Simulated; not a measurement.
Computed with an electronic-structure code on PBE0-D4/def2-TZVP structures; ΔE is electronic, products minus reactants. CCSD(T)/CBS is the MP2 limit (def2-TZVPP, def2-QZVPP) plus CCSD(T) − MP2 in def2-TZVPP, frozen cores. This one scheme is used for every species. Double bonds are as drawn, so ΔE can hold a change between cis and trans. DFT in def2-TZVPP. Each species was taken in one conformer, which may not be the lowest.

Consider the formal exchange of groups at a C–Si bond: `F[SiH](F)/C=C\[SiH3]` + fluoromethane → `FC/C=C/[SiH3]` + `F[SiH2]F`.

```
        level  ΔE (eV)
         PBE0     0.16
MP2/CBS(def2)     0.20
```

**Question.** What does CCSD(T)/CBS give? (An estimate is asked.)

**Answer.** Computed: +0.21 eV. The listed levels differ from it by -0.05, -0.01 eV.

Largest T1 diagnostic among the species: 0.012.

The D4 term adds +0.08 eV with B3LYP and +0.04 eV with PBE0; it sums over pairs of atoms, weighted by their polarisabilities, and B3LYP, whose exchange is more repulsive, gets the larger term. In def2-TZVPP, CCSD(T) changes the Hartree–Fock value by +0.08 eV (the triples alone add +0.01 eV) and MP2 changes it by +0.07 eV.

B3LYP here is the variant with VWN-RPA as its local correlation; programs differ in this.

CCSD(T)/CBS has its own doubt, a few kJ/mol and more with outer-core shells, so smaller differences from it don't rank the levels.

Wall-clock times of runs on species here (5 to 12 atoms): PBE0-D4/def2-TZVPP single point (4 runs), 0.55 to 2.9 s each on 2 to 4 threads, plus one NVIDIA H100 GPU for one of the runs; MP2/def2-QZVPP single point (2 runs), 3.5 to 31 s each on 2 to 4 threads, plus one NVIDIA H100 GPU for one of the runs. They ran on various AMD EPYC and Arm Neoverse processors (where recorded). Some hosts and some GPUs were shared, and the program was a development build.
